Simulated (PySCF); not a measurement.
# Levels of Bk⁹²⁺ from EOM-EA-GCCSD

Reference: closed-shell Bk⁹³⁺, [He] 2s2; one electron is added. Calculated with PySCF 2.14, two-component X2C-1e with screened spin-orbit coupling, an even-tempered Gaussian basis (16 s from 24 bohr⁻², ratio 2.6; 14 p from 32 bohr⁻², ratio 2.6; 7 d from 33 bohr⁻², ratio 2.8; 4 f from 610 bohr⁻², ratio 2.8); frozen nothing; the 26 highest virtual spinors dropped; of the others 56 kept and the rest restored at second order. No Breit or QED terms. Binding energies in eV.

| level | Koopmans |
| --- | --- |
| 2p1/2 | 36196.6 |
| 2p3/2 | 30853.3 |

Question: How does correlation move these levels?

Answer: 2p1/2: second order 36194.8, EOM-CCSD 36190.0; 2p3/2: second order 30854.8, EOM-CCSD 30854.8.

For comparison, the ionisation energy of Bk⁹²⁺ is 36200 ± 400 eV (theoretical estimate listed by NIST; NIST Atomic Spectra Database, ionization energies).

Only part of the computed levels is shown.
